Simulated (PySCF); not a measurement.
## Successive ionisation energies of dubnium

Calculated with PySCF 2.14, two-component X2C-1e (Gaussian nucleus, no Breit or QED terms), each ion in its own even-tempered basis; GMP2 freezes the deep shells of the larger ions and drops the highest virtual spinors; eV.

```json
{"ion": "Db⁷¹⁺", "configuration": "[Ar] 3d10 4s2 4p4", "GHF (screened spin-orbit)": "5435.9", "GMP2 (screened spin-orbit)": "5436.9", "NIST": "5450 ± 60", "kind": "theoretical"}
{"ion": "Db⁷²⁺", "configuration": "[Ar] 3d10 4s2 4p3", "GHF (screened spin-orbit)": "5525.6", "GMP2 (screened spin-orbit)": "5526.5", "NIST": "5530 ± 70", "kind": "theoretical"}
{"ion": "Db⁷³⁺", "configuration": "[Ar] 3d10 4s2 4p2", "GHF (screened spin-orbit)": "6259.9", "GMP2 (screened spin-orbit)": "6261.4", "NIST": "6280 ± 90", "kind": "theoretical"}
{"ion": "Db⁷⁴⁺", "configuration": "[Ar] 3d10 4s2 4p1", "GHF (screened spin-orbit)": "6367.4", "GMP2 (screened spin-orbit)": "6367.9", "NIST": "6380 ± 90", "kind": "theoretical"}
{"ion": "Db⁷⁵⁺", "configuration": "[Ar] 3d10 4s2", "GHF (screened spin-orbit)": "6609.4", "GMP2 (screened spin-orbit)": "6612.5", "NIST": "6650 ± 100", "kind": "theoretical"}
{"ion": "Db⁷⁶⁺", "configuration": "[Ar] 3d10 4s1", "GHF (screened spin-orbit)": "6719.4", "GMP2 (screened spin-orbit)": "6720.9", "NIST": "6760 ± 110", "kind": "theoretical"}
{"ion": "Db⁷⁷⁺", "configuration": "[Ar] 3d10", "GHF (screened spin-orbit)": "10427.3", "GMP2 (screened spin-orbit)": "10428.8", "NIST": "10420 ± 120", "kind": "theoretical"}
{"ion": "Db⁷⁸⁺", "configuration": "[Ar] 3d9", "GHF (screened spin-orbit)": "10620.4", "GMP2 (screened spin-orbit)": "10621.9", "NIST": "10610 ± 120", "kind": "theoretical"}
{"ion": "Db⁷⁹⁺", "configuration": "[Ar] 3d8", "GHF (screened spin-orbit)": "10824.0", "GMP2 (screened spin-orbit)": "10825.2", "NIST": "10820 ± 140", "kind": "theoretical"}
{"ion": "Db⁸⁰⁺", "configuration": "[Ar] 3d7", "GHF (screened spin-orbit)": "11041.1", "GMP2 (screened spin-orbit)": "11041.3", "NIST": "11040 ± 150", "kind": "theoretical"}
{"ion": "Db⁸¹⁺", "configuration": "[Ar] 3d6", "GHF (screened spin-orbit)": "11247.6", "GMP2 (screened spin-orbit)": "11247.4", "NIST": "11240 ± 160", "kind": "theoretical"}
{"ion": "Db⁸²⁺", "configuration": "[Ar] 3d5", "GHF (screened spin-orbit)": "11448.0", "GMP2 (screened spin-orbit)": "11447.9", "NIST": "11440 ± 170", "kind": "theoretical"}
```

Problem. Where is the largest relative jump?

Solution. From Db⁷⁶⁺ to Db⁷⁷⁺: 6720.9 to 10428.8 eV, where the electron removed from [Ar] 3d10 comes from a deeper shell or subshell.
